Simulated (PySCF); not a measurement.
Screening by computed properties: pick the candidate that meets the target.

Each SMILES stands for a single optimised conformer of the isolated species, non-relativistic unless stated. Electronic properties by PySCF.

Dipoles, sizes and rotational constants follow the conformer. The torsions of the flexible species, by atom-mapped SMILES:
- `[CH3:1][C:2]#[C:3][SiH2:4][SiH2:5][O:6][CH2:7][CH3:8]`: C3–Si4–Si5–O6 172°, Si4–Si5–O6–C7 174°, Si5–O6–C7–C8 67°
- `[CH3:1][O:2][C:3](=[O:4])[c:5]1[cH:6][o:7][c:8]([C:9](=[O:10])[Cl:11])[cH:12]1`: C1–O2–C3–O4 0°, O2–C3–C5–C6 180°, O7–C8–C9–O10 180°
- `[CH2:1]=[CH:2][C:3](=[CH2:4])[O:5][SiH2:6][CH2:7][SiH3:8]`: C1–C2–C3–C4 177°, C2–C3–O5–Si6 -177°, C3–O5–Si6–C7 74°, O5–Si6–C7–Si8 -69°
- `[CH3:1]/[CH:2]=[CH:3]\[P+:4]1([CH3:5])[CH:6]=[CH:7][CH2:8][CH:9]=[CH:10]1`: C2–C3–P4–C5 -178°
- `[CH2:1]=[CH:2][c:3]1[cH:4][cH:5][cH:6][cH:7][c:8]1[NH:9][CH3:10]`: C1–C2–C3–C4 -35°, C7–C8–N9–C10 10°
- `[CH3:1][O:2][C@H:3]([CH2:4][C:5]#[N:6])[C:7]([NH2:8])=[O:9]`: C1–O2–C3–C4 -155°, O2–C3–C4–C5 70°, O2–C3–C7–N8 21°, H–N8–C7–C3 180°, H–N8–C7–C3 -2°

(1) Wanted: HOMO–LUMO gap above 6.4 eV (PBE0/pcSseg-1) and smallest rotational constant below 0.7 GHz (GFN2-xTB), at GFN2-xTB geometries. Which candidate meets both?
A. `C=CC(=C)O[SiH2]C[SiH3]`
B. `C[P+]1(/C=C\C)C=CCC=C1`
C. `COC(=O)C1=COC(C(=O)Cl)=C1`
D. `CC#C[SiH2][SiH2]OCC`

(2) Wanted: dipole moment between 1.6 D and 4 D (PBE0/pcSseg-1) and HOMO energy below -7 eV (PBE0/pcSseg-1), at GFN2-xTB geometries. Which candidate meets both?
A. `C=Cc1ccccc1NC`
B. `O=C(c1cc(oc1)C(Cl)=O)OC`
C. `NC([C@H](OC)CC#N)=O`
D. `C=CC(=C)O[SiH2]C[SiH3]`
E. `CC#C[SiH2][SiH2]OCC`

Results:

(1) D. Computed values:
| species | HOMO–LUMO gap | smallest rotational constant |
| --- | --- | --- |
| COC(=O)C1=COC(C(=O)Cl)=C1 | 5.57 eV | 0.316 GHz |
| C=CC(=C)O[SiH2]C[SiH3] | 5.86 eV | 0.665 GHz |
| C[P+]1(/C=C\C)C=CCC=C1 | 6.91 eV | 0.823 GHz |
| CC#C[SiH2][SiH2]OCC | 7.16 eV | 0.426 GHz |

(2) B. Computed values:
```csv
species,dipole moment,HOMO energy
C=CC(=C)O[SiH2]C[SiH3],0.56 D,-6.61 eV
CC#C[SiH2][SiH2]OCC,1.37 D,-7.33 eV
C=Cc1ccccc1NC,1.89 D,-5.67 eV
O=C(c1cc(oc1)C(Cl)=O)OC,3.37 D,-7.93 eV
NC([C@H](OC)CC#N)=O,4.88 D,-7.54 eV
```

Timing: 6 timed runs behind this (PBE0/pcSseg-1 NMR shielding; inputs of 17 to 24 atoms) needed 25 s to 3.6 min of wall time each (median 52 s), on one thread of various AMD EPYC and Intel Xeon processors (where recorded). Some hosts were shared, so the times are rough.
